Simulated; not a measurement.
C2H5NSe, SMILES `CC(=N)[SeH]` from Hartree–Fock to CCSD(T)

Z-matrix (Å, degrees):
```
C
C 1 1.492
H 1 1.093 2 110.5
H 1 1.093 2 110.6 3 -119.1
H 1 1.090 2 108.9 3 120.4
N 2 1.258 1 121.6 3 -120.4
Se 2 1.939 1 116.1 3 59.5
H 6 1.018 2 113.9 1 -180.0
H 7 1.467 2 96.2 1 0.3
```

The species carries charge 0 and has multiplicity 1. Correlated methods include outer-core shells of Se, which these sets cover unevenly. Scalar relativity is left out up to krypton. The geometry is a stationary point of PBE0-D4/def2-TZVP. It is one conformer, not always the lowest. Frozen core, restricted reference, the Gaussian-basis code of the program.

```tsv
basis	HF (Eh)	MP2 corr.	CCSD corr.	(T)	CCSD(T) total
def2-SVP	?	-0.67898	-0.71126	-0.02367	?
def2-TZVPP	-2532.97323	?	?	-0.03686	?
def2-QZVPP	?	-1.15374	–	–	–
```

Question: Fill in the withheld values. (An estimate is asked.)

Answer: Computed: def2-SVP HF (Eh): -2532.52109; def2-SVP CCSD(T) total: -2533.25602; def2-TZVPP MP2 corr.: -0.81537; def2-TZVPP CCSD corr.: -0.84109; def2-TZVPP CCSD(T) total: -2533.85118; def2-QZVPP HF (Eh): -2533.02683.

Wall times of runs on this molecule (9 atoms): PBE0-D4/def2-SVP single point, 0.9 s; CCSD(T)/def2-SVP single point, 4.2 s; PBE0-D4/def2-TZVP relaxation, 16 s; CCSD(T)/def2-TZVPP single point, 86 s. They ran on 4 threads of Arm Neoverse V2. The hosts were shared, so the times are rough. The program was a development build.
